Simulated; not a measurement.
Results of a calculation; reference values are marked as such.
Question: The lawrencium ion Lr9+ is in [Rn] 5f8. Level of theory: scalar-relativistic Kohn-Sham, PBEsol, spin-polarised, spherical densities, finite nucleus; Fermi nuclear charge, rms radius of each element as measured or else 0.836 A^(1/3) + 0.57 fm (a radial shooting solver on a logarithmic mesh with Libxc functionals). Open shells are filled with parallel spins first. One electron is removed from 6p, 5d, 6s, 5f in turn, with full relaxation. Which removal costs least, and what does each cost?

Answer: 6p 164.87 eV; 5f 168.61 eV; 6s 216.83 eV; 5d 323.77 eV. The 6p electron leaves first.

Timing: 5 timed runs behind this took 0.82 to 0.99 s of wall time each (median 0.95 s), on one thread (processor not recorded).
